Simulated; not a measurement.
Consider the redistribution: `[F][Ga]([SH])[SH]` + `CB(C)[SiH3]` → `[CH3][Ga]([F])[SH]` + `CB([SiH3])S`.

Computed with an electronic-structure code on PBE0-D4/def2-TZVP structures; ΔE is electronic, products minus reactants. CCSD(T)/CBS is the MP2 limit (def2-TZVPP, def2-QZVPP) plus CCSD(T) − MP2 in def2-TZVPP, frozen cores. DFT in def2-TZVPP. HSE06 is defined as in plane-wave codes. For Ga outer-core shells are correlated without core-valence functions, which leaves a few kJ/mol of doubt a bond. Scalar relativity is left out up to krypton. Each species was taken in one conformer, which may not be the lowest.

**Question.** Is it downhill or uphill in electronic energy at CCSD(T)/CBS, and by how much? (Estimate.)

**Answer.** The calculation gave: Downhill: ΔE = -3.0 kcal/mol.

**Question.** What do these levels give: revPBE-D4, r2SCAN-D4, HSE06-D4, ωB97M-V, B2PLYP, PBE, BLYP, r2SCAN0, LC-ωPBE, MP2/def2-SVP, CCSD/def2-SVP, CCSD(T)/def2-SVP? (Best estimate.)

**Answer.** The calculation gave: revPBE-D4 -3.2, r2SCAN-D4 -2.2, HSE06-D4 -2.2, ωB97M-V -2.0, B2PLYP -2.4, PBE -3.3, BLYP -2.8, r2SCAN0 -1.6, LC-ωPBE -2.0, MP2/def2-SVP -3.0, CCSD/def2-SVP -2.1, CCSD(T)/def2-SVP -2.9 kcal/mol.

Largest T1 diagnostic among the species: 0.014.

From PBE to PBE0 (25 % exact exchange), in def2-TZVPP and without D4, ΔE moves by +1.1 kcal/mol. Leaving LDA and LC-ωPBE aside and taking each functional with its dispersion term where it has one, the values, not all of them listed here, spread over 2.5 kcal/mol, from PBE-D4 to BHLYP-D4. In def2-TZVPP, CCSD(T) changes the Hartree–Fock value by −4.6 kcal/mol (the triples alone add −0.8 kcal/mol) and MP2 changes it by −5.2 kcal/mol.

Wall times of runs on species here (6 to 13 atoms): revPBE-D4/def2-TZVPP single point (4 runs), 1.1 to 2.7 s each; BHLYP-D4/def2-TZVPP single point (4 runs), 1.9 to 4.2 s each; wB97M-V/def2-TZVPP single point (4 runs), 7 to 15 s each; PBE0-D4/def2-TZVP vibrational analysis (4 runs), 51 s to 3 min each. They ran on 2 to 4 threads of various AMD EPYC and Arm Neoverse processors (where recorded). Some hosts were shared with other jobs. The program was a development build.
